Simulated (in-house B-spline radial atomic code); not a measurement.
Ionisation energies along the 60-electron series, configuration [Kr] 4d10 4f14, as differences of self-consistent energies. Dirac energy differences include first-order Breit, QED and recoil terms. NIST's values go from ground level to ground level; the uncertainty of those that are theory runs from under 0.1 % in few-electron ions to several per cent in heavy many-electron ones. Computed with an all-electron radial atomic-structure program (B-spline basis): Dirac-Hartree-Fock, average of the configuration, finite nuclei.

| ion | configuration after | ionisation energy (eV) | IE/(q+1)² (eV) | Breit and QED recoil part (eV) | tabulated value (eV) | computed minus tabulated (eV) |
| --- | --- | --- | --- | --- | --- | --- |
| Th30+ | [Kr] 4d10 4f13 | 1157.4 | 1.2043 | -0.18703 | 1090 | 67.4 |
| Pa31+ | [Kr] 4d10 4f13 | 1225.5 | 1.1968 | -0.21862 | 1150 | 75.5 |
| U32+ | [Kr] 4d10 4f13 | 1295.4 | 1.1896 | -0.2525 | 1210 | 85.4 |
| Np33+ | [Kr] 4d10 4f13 | ? | ? | ? | ? | ? |
| Pu34+ | [Kr] 4d10 4f13 | 1440.5 | 1.1759 | -0.32711 | 1340 | 100.5 |
| Am35+ | [Kr] 4d10 4f13 | ? | ? | ? | ? | ? |
| Cm36+ | [Kr] 4d10 4f13 | 1592.4 | 1.1632 | -0.41121 | 1480 | 112.4 |
| Bk37+ | [Kr] 4d10 4f13 | ? | ? | ? | ? | ? |
| Cf38+ | [Kr] 4d10 4f13 | 1751.3 | 1.1514 | -0.50528 | 1620 | 131.3 |
| Es39+ | [Kr] 4d10 4f13 | 1833.3 | 1.1458 | -0.55615 | 1690 | 143.3 |
| Fm40+ | [Kr] 4d10 4f13 | 1917.1 | 1.1404 | -0.60968 | 1770 | 147.1 |
| Md41+ | [Kr] 4d10 4f13 | 2002.5 | 1.1352 | -0.66587 | 1840 | 162.5 |
| No42+ | [Kr] 4d10 4f13 | 2089.7 | 1.1302 | -0.72482 | 1920 | 169.7 |

(1) Fill in the row of Np33+.

(2) Fill in the row of Am35+.

(3) Fill in the row of Bk37+.

Where a p, d or f electron is removed, the computed value is a mean over both j, so part of the spin-orbit splitting enters the gap to the tabulated one, beside averaging over terms, missing correlation and the tabulated value's own uncertainty.

## Answers

(1) ionisation energy (eV): 1367.1; IE/(q+1)² (eV): 1.1826; Breit and QED recoil part (eV): -0.2886; tabulated value (eV): 1280; computed minus tabulated (eV): 87.1.

(2) ionisation energy (eV): 1515.6; IE/(q+1)² (eV): 1.1694; Breit and QED recoil part (eV): -0.36797; tabulated value (eV): 1410; computed minus tabulated (eV): 105.6.

(3) ionisation energy (eV): 1671.0; IE/(q+1)² (eV): 1.1572; Breit and QED recoil part (eV): -0.45697; tabulated value (eV): 1550; computed minus tabulated (eV): 121.0.

Run times: 26 timed runs behind this took 0.6 to 2.7 s of wall time each (median 0.94 s), on one thread (processor not recorded).
